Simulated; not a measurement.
Pr, 59 electrons, occupied as [Xe] 4f3 6s2 (the NIST ground configuration).

Method: Dirac Kohn-Sham, BLYP, spin-unpolarised, spherical densities, finite nucleus; open shells fill j = l - 1/2 first; Fermi nuclear charge, rms radius 4.8919 fm; computed with a radial shooting solver on a logarithmic mesh with Libxc functionals.

Energy parts (hartree):
part                       energy
total                  -9242.9229
kinetic                 9941.1911
electron-nucleus      -22552.8304
Hartree                 3586.1475
exchange-correlation    -217.4311

Orbitals (lengths in bohr, moments of r in powers of bohr; <r^-3> diverges for s and p1/2):
orbital  occ.  eigenvalue (hartree)  <r^-3>      <r^4>  small-component weight
1s1/2       2             -1535.369       -  1.645e-06                4.78e-02
2s1/2       2             -246.8892       -  0.0002690                1.04e-02
2p1/2       2             -233.3640       -  0.0001687                1.05e-02
2p3/2       4             -215.6350    7512  0.0002121                9.80e-03
3s1/2       2             -53.24169       -    0.01087                3.21e-03
3p1/2       2             -47.48505       -    0.01007                3.15e-03
3p3/2       4             -43.97342    1529    0.01197                2.97e-03
3d3/2       4             -33.91884   252.0   0.009070                2.85e-03
3d5/2       6             -33.16183   228.4   0.009571                2.80e-03
4s1/2       2             -10.56551       -     0.2789                9.93e-04
4p1/2       2              -8.41165       -     0.3264                9.24e-04
4p3/2       4              -7.65481   330.5     0.3871                8.64e-04
4d3/2       4              -4.11783   45.14     0.5995                7.14e-04
4d5/2       6              -3.98513   40.47     0.6337                6.98e-04
4f5/2       3              -0.04082   4.288      24.33                3.33e-04
4f7/2       0              -0.02843   4.126      32.17                3.25e-04
5s1/2       2              -1.42122       -      9.762                2.11e-04
5p1/2       2              -0.84937       -      17.26                1.65e-04
5p3/2       4              -0.74685   44.17      21.46                1.49e-04
6s1/2       2              -0.12173       -      832.8                2.36e-05

The highest occupied level is 4f5/2 at -1.111 eV. The electron density at the nucleus is 4.171e+05 e/bohr^3.

Timing: the run behind this took 0.21 s of wall time on one thread of Intel Xeon Platinum 8375C. The host was shared with other jobs.
